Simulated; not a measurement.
Reactions of `C[SiH2]C(O)F`.

Program: an electronic-structure code. Geometries: PBE0-D4/def2-TZVP. ΔE: electronic, gas phase. CBS: MP2 limit from def2 TZ/QZ plus the TZ coupled-cluster correction, frozen cores. This one scheme is used for every species. Functionals use def2-TZVPP. For Ga outer-core shells are correlated without core-valence functions, which leaves a few kJ/mol of doubt a bond. Scalar relativity is left out up to krypton. Each species was taken in one conformer, which may not be the lowest.

```csv
reaction,PBE0-D4 (kcal/mol),CCSD/CBS(def2) (kcal/mol),PBE-D4 (kcal/mol),r2SCAN-D4 (kcal/mol)
`C[SiH2]C(O)F` + H₂S → `C[SiH2]C(F)S` + H₂O,-3.6,-3.8,-4.0,-3.0
`C[SiH2]C(O)F` + `BS` → `C[SiH2]BS` + `OCF`,-4.8,-3.1,-4.6,-3.4
`C[SiH2]C(O)F` + `O[SiH2]F` → `C[SiH2]O[SiH2]F` + `OCF`,-31.2,-33.9,-28.8,-32.1
`C[SiH2]C(O)F` + `CC(N)CN` → `CCC(N)CN` + `OC(F)[SiH3]`,12.4,12.0,12.3,13.0
`C[SiH2]C(O)F` + `[CH3][AlH][OH]` → `[CH3][AlH][O][SiH2]C` + `OCF`,-31.8,-34.3,-29.2,-32.7
`C[SiH2]C(O)F` + `CC(N)F` → `CNC(C)F` + `OC(F)[SiH3]`,18.3,18.3,18.0,18.8
`C[SiH2]C(O)F` + H₂ → `OCF` + `C[SiH3]`,-11.1,-11.9,-9.4,-9.9
`C[SiH2]C(O)F` + `BS` → `BS[SiH2]C` + `OCF`,-19.4,-19.2,-18.2,-18.7
`C[SiH2]C(O)F` + H₂ → `C[SiH2]CF` + H₂O,-16.4,-18.8,-14.7,-14.8
`C[SiH2]C(O)F` + `[SH][GaH2]` → `C[SiH2][S][GaH2]` + `OCF`,-22.4,-22.0,-21.0,-21.4
```

Q: Give the CCSD(T)/CBS values in the same order. (An estimate is asked.)

A: the program gave: -4.7, -3.2, -33.0, 12.0, -33.4, 18.3, -10.6, -19.2, -17.7, -22.2 kcal/mol.

Largest T1 diagnostic: 0.015, for `BS`.

Wall-clock times of runs on species here (2 to 18 atoms): PBE-D4/def2-TZVPP single point (22 runs), 0.1 to 4.6 s each on 2 to 4 threads, plus one NVIDIA H100 GPU for one of the runs; PBE0-D4/def2-TZVP vibrational analysis (18 runs), 0.15 s to 4.7 min each on 2 to 4 threads, plus one NVIDIA H100 GPU for one of the runs. They ran on various AMD EPYC, Arm Neoverse and Intel Xeon processors (where recorded). Some hosts and some GPUs were shared, and the program was a development build.
